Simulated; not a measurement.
Values are calculated unless marked as measured or tabulated.
Dy XVI, 51 electrons, occupied as [Kr] 4d10 4f5 (the NIST ground configuration). Code: a radial shooting solver on a logarithmic mesh with Libxc functionals. Model: non-relativistic Kohn-Sham, LDA (Slater exchange, Perdew-Wang correlation), spin-unpolarised, spherical densities, point nucleus; relativity is left out, which matters for an element this heavy.

Normalised radial functions P(r) = r R(r), r in bohr:

```
   r/bohr * 3s, o 3d, + 4f (the largest magnitude, 2.28, reaches the edge; | marks zero, & curves that meet)
 0.000863                             & *
 0.001106                             & *
 0.001429                             & *
 0.001831                             &  *
 0.002365                             &   *
  0.00303                             &    *
 0.003914                             &     *
 0.005016                             &      *
 0.006479                             &       *
 0.008303                             &        *
  0.01073                             &        *
  0.01374                             &        *
  0.01775                             +o      *
  0.02275                             +o   *
  0.02939                             & o
  0.03766                       *     +  o
  0.04865                 *           +     o
  0.06234              *              +        o
  0.08053               *             |+            o
   0.1032                       *     |+                  o
   0.1333                             |  +   *                o
   0.1708                             |    +              *      o
   0.2207                             |       +                o *
   0.2828                             |          +       o    *
   0.3653                             |          o  +*
   0.4681                             |    o *        +
   0.6046                             | &            +
   0.7748                             &           +
    1.001                             &       +
    1.283                             &   +
    1.657                             &+
    2.123                             &
```

3s: eigenvalue -2103.7 eV, 2 radial nodes at r = 0.0296, 0.118 bohr, <r> = 0.251 bohr, 90 % of the charge inside 0.367 bohr. 3d: eigenvalue -1619.1 eV, 0 radial nodes, <r> = 0.213 bohr, 90 % of the charge inside 0.331 bohr. 4f: eigenvalue -309.16 eV, 0 radial nodes, <r> = 0.614 bohr, 90 % of the charge inside 0.961 bohr.

Timing: the calculation behind this took 0.08 s of wall time on one thread (processor not recorded).
